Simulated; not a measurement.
Reactions of CH7BGeO2 (`O[BH][GeH2][CH2]O`).

Program: an electronic-structure code. Geometries: PBE0-D4/def2-TZVP. ΔE: electronic, gas phase. CBS: MP2 limit from def2 TZ/QZ plus the TZ coupled-cluster correction, frozen cores. This one scheme is used for every species. Functionals use def2-TZVPP. For Ga, Ge outer-core shells are correlated without core-valence functions, which leaves a few kJ/mol of doubt a bond. Scalar relativity is left out up to krypton. Each species was taken in one conformer, which may not be the lowest. Close contacts that the SMILES don't draw, and that count in the energies: Ga···O 2.21 Å in `OC[CH2][GaH2]`.

```tsv
reaction	CCSD(T)/CBS(def2) (kJ/mol)
`O[BH][GeH2][CH2]O` + `NCN` → `NCBO` + `[NH2][GeH2][CH2]O`	?
`O[BH][GeH2][CH2]O` → `[GeH2]` + `OBCO`	124
`O[BH][GeH2][CH2]O` + `[SiH3][Al]([SiH3])[SiH3]` → `O[CH2][GeH2][SiH3]` + `O[BH][Al]([SiH3])[SiH3]`	15
`O[BH][GeH2][CH2]O` + `BS` → `OBBS` + `O[CH2][GeH3]`	?
`O[BH][GeH2][CH2]O` + H₂ → `O[BH][GeH3]` + CH₃OH	-46
`O[BH][GeH2][CH2]O` + `NS` → `OBS` + `[NH2][GeH2][CH2]O`	?
`O[BH][GeH2][CH2]O` → `[CH3][GeH2][B](O)O`	-244
`O[BH][GeH2][CH2]O` + `F[SiH3]` → `OC[SiH2]F` + `O[BH][GeH3]`	-14
`O[BH][GeH2][CH2]O` + `NCS` → `OBNCS` + `O[CH2][GeH3]`	-134
`O[BH][GeH2][CH2]O` + `[CH3][GaH2]` → `OC[CH2][GaH2]` + `O[BH][GeH3]`	-21
```

Question: Fill in the missing values. (An estimate is asked.)

Answer: the program gave: `O[BH][GeH2][CH2]O` + `NCN` → `NCBO` + `[NH2][GeH2][CH2]O`: -96.2 kJ/mol; `O[BH][GeH2][CH2]O` + `BS` → `OBBS` + `O[CH2][GeH3]`: +10.3 kJ/mol; `O[BH][GeH2][CH2]O` + `NS` → `OBS` + `[NH2][GeH2][CH2]O`: -202.4 kJ/mol.

Largest T1 diagnostic: 0.016, for `OBBS`.

Wall-clock times of runs on species here (2 to 13 atoms): PBE0-D4/def2-TZVPP single point (24 runs), 0.05 to 6 s each; PBE0-D4/def2-TZVP vibrational analysis (18 runs), 0.15 s to 3.3 min each. They ran on 2 to 4 threads of various AMD EPYC, Arm Neoverse and Intel Xeon processors (where recorded). Some hosts were shared with other jobs. The program was a development build.
